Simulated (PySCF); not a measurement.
Compound: [(Me)2Al]2S, C₄H₁₂Al₂S.
Bonds: Al1–C2, Al1–C3, Al1–S4, S4–Al5, Al5–C6, Al5–C7. Hydrogens: H8, H9, H10 on C2; H11, H12, H13 on C3; H14, H15, H16 on C6; H17, H18, H19 on C7.

Method used: PySCF, TDDFT B3LYP/def2-SVPD, vertical, gas phase, core orbitals frozen in the response. Geometry: PBE0-D3(BJ)/def2-SVP, one conformer, isolated molecule.

Each state is given a Gaussian of 0.3 eV full width at half maximum, with ε(max) = 2.175×10⁸ f / Δν̃ (Δν̃ the width in cm⁻¹). The width is an assumption, not a result. The curve ends short of the highest state used, and states not computed would add to its high-energy end.

(λ (nm), ε (L mol⁻¹ cm⁻¹)): (203.0, 12873), (205.6, 12348), (208.2, 12249), (210.8, 12822), (213.4, 13825), (216.0, 14680), (218.6, 14326), (221.2, 12093), (223.8, 8576), (226.4, 5166), (229.1, 2901), (231.7, 2214), (234.3, 2586), (236.9, 3308), (239.5, 3722), (242.1, 3502), (244.7, 2754), (247.3, 1825), (249.9, 1030), (252.5, 500), (255.1, 211), (257.7, 78), (260.3, 25), (262.9, 7)

Q: Where are the band maxima, and which computed states make them?

A: 240 nm (5.17 eV), ε about 3700, made up of S1 (99%); 217 nm (5.72 eV), ε about 15000, made up of S3 (28%), S4 (48%) and S7 (13%) (ε in L mol⁻¹ cm⁻¹; maxima over ε = 5, shares over 10%). At its high-energy end, 6.11 eV, the curve is still rising (ε about 13000, from S7, S8 and S9). The states used: S1 5.17 eV (f 0.041); S2 5.31 eV (f 0.0001); S3 5.61 eV (f 0.066); S4 5.70 eV (f 0.080); S5 5.80 eV (f 0.019); S6 5.89 eV (f 0.0018); S7 5.92 eV (f 0.073); S8 6.07 eV (f 0.039); S9 6.19 eV (f 0.091); S10 6.26 eV (f 0.0037); S11 6.34 eV (f 0.011); S12 6.40 eV (f 0.022); S13 6.61 eV (f 0.040); S14 6.63 eV (f 0.0002); S15 6.71 eV (f 0.045).

Q: On this curve, what absorbance would a 10⁻³ mol/L sample give at 254 nm over a 1 cm path?

A: 254 nm is 4.881 eV, where ε is about 310 L mol⁻¹ cm⁻¹, so A = ε c l ≈ 0.31 (Beer–Lambert, with the gas-phase spectrum and the assumed width).

Q: Coming from long wavelengths, where does ε first pass 100 L mol⁻¹ cm⁻¹?

A: At about 257 nm (4.82 eV), 0.34 eV below S1.

Q: What would ε be at 5.72 eV, the highest of these maxima, with half the width (0.15 eV)?

A: About 18200 L mol⁻¹ cm⁻¹ against 14800, a factor of about 1.2; a lone state at its own centre would give exactly 2.

The run took 70 s of wall time (grids of density and orbitals included) on Arm Neoverse V1, one thread, on a shared host, and the process peaked at 1.1 GiB of memory.
